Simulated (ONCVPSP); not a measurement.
Wu-Cohen ONCV dataset for Ra (Z = 88), non-relativistic all-electron reference.

radium, optimised norm-conserving Vanderbilt (ONCV), made with ONCVPSP 4.0.1 (Wu-Cohen, non-relativistic). Core [Xe] 4f14 5d10, reference 6s2 6p6 7s2. Waves: 6s+7s: rc 3.20 bohr, ncon 3, nbas 6, qcut 4 1/bohr, 2 projectors; 6p: rc 2.80 bohr, ncon 4, nbas 9, qcut 4.1 1/bohr, 2 projectors, debl 1 Ha; d scattering state at 0.26 Ha: rc 3.15 bohr, ncon 3, nbas 7, qcut 2.9 1/bohr, 2 projectors, debl 1.4 Ha. Local part: polynomial inside 2.10 bohr (lpopt 5, dvloc0 0 Ha). Core correction: none.

In the d channel the program set the typed energies aside and used 0.050, 1.450 Ha.

All-electron outer shells of the reference configuration (Wu-Cohen, non-relativistic, ld1.x):

| shell | level (eV) | outermost node (bohr) | outermost maximum (bohr) |
| --- | --- | --- | --- |
| 6s | -28.51 | 0.96 | 1.71 |
| 6p | -17.20 | 1.02 | 1.89 |
| 7s | -3.01 | 2.24 | 4.58 |

(1) Estimate the cutoffs (Ha) at which the residual kinetic energy of the hardest occupied pseudo-wave falls to 1 and 0.1 mHa per electron.

(2) What does a ghost test show?

(3) Tests: 6s2 6p6 7s1; 6s2 6p6 7s0; 6s2 6p6 7s1.5; 6s2 6p6 6d0.5 7s1.5. Which has the largest error in its energy relative to the reference configuration, and how large is it?

Results:

(1) 5.3 Ha and 7.2 Ha.

(2) No bound ghost flagged; GHOST(+) flagged for s at 25.0 eV.

(3) 6s2 6p6 7s0, with -1.0 meV (all-electron minus pseudo) on +13.95 eV.

Timing: the ONCVPSP run behind this needed 4.1 s (wall time) on one thread (processor not recorded).
